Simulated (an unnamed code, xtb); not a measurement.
## Relative energy of two isomers of C4H7Br

Structure a: `C=C(C)CBr`, a singlet. Structure b: `C/C=C(/C)Br`, a singlet. Both are isolated molecules in the gas phase, relaxed with BLYP-D3(BJ)/def2-SVP, each in the lowest conformer that the search found.

Task: Estimate E(b) − E(a) at the level CCSD(T)/def2-SVP + ΔMP2/def2-TZVPP.

Result: Calculated at CCSD(T)/def2-SVP + ΔMP2/def2-TZVPP: E(b) − E(a) = −1.46 kcal/mol, so structure b lies lower.

Level by level:

| level | geometry | E(b) − E(a) (kcal/mol) | departure from the last row (kcal/mol) | job, with rough time for the two |
| --- | --- | --- | --- | --- |
| GFN2-xTB | GFN2-xTB | −3.53 | −2.07 | optimisation |
| HF/STO-3G | GFN2-xTB | −5.41 | −3.94 | single point, 1.6 s |
| r2SCAN-D4/def2-SVP | GFN2-xTB | −3.24 | −1.78 | single point, 8.4 s |
| BLYP-D3(BJ)/def2-SVP | BLYP-D3(BJ)/def2-SVP | −2.13 | −0.67 | optimisation, 60 s |
| HF/def2-SVP | BLYP-D3(BJ)/def2-SVP | −0.54 | +0.92 | part of the CCSD(T) run |
| MP2/def2-SVP | BLYP-D3(BJ)/def2-SVP | −2.77 | −1.31 | part of the CCSD(T) run |
| CCSD(T)/def2-SVP | BLYP-D3(BJ)/def2-SVP | −1.98 | −0.52 | single point |
| CCSD(T)/def2-SVP + ΔMP2/def2-TZVPP | BLYP-D3(BJ)/def2-SVP | −1.46 |  | single point, 2 min |

As drawn, both hold the same kinds of bond in the same numbers. Structure a has 1 methyl group, b 2.

None of the levels shown reverses the order. The largest departure from CCSD(T)/def2-SVP + ΔMP2/def2-TZVPP is that of HF/STO-3G, 3.94 kcal/mol. The last row adds to CCSD(T) the change of the MP2 difference between the two basis sets, here +0.52 kcal/mol.

With harmonic frequencies from BLYP-D3(BJ)/def2-SVP (ideal gas, rigid rotor, one conformer each, 400 K, 1 atm): on the last row, ΔE + ΔZPE = −1.90, ΔH = −1.68, ΔG = −2.01 kcal/mol.

The correlated steps freeze 13 core orbitals; the filled d shell of Br is correlated, in a basis made for valence electrons. Mirror images aren't counted in ΔG. Run with the unnamed code, xtb 6.7.1; the last row on 2 threads of Intel(R) Xeon(R) Processor @ 2.50GHz (Skylake/Cascade Lake) on a shared host.
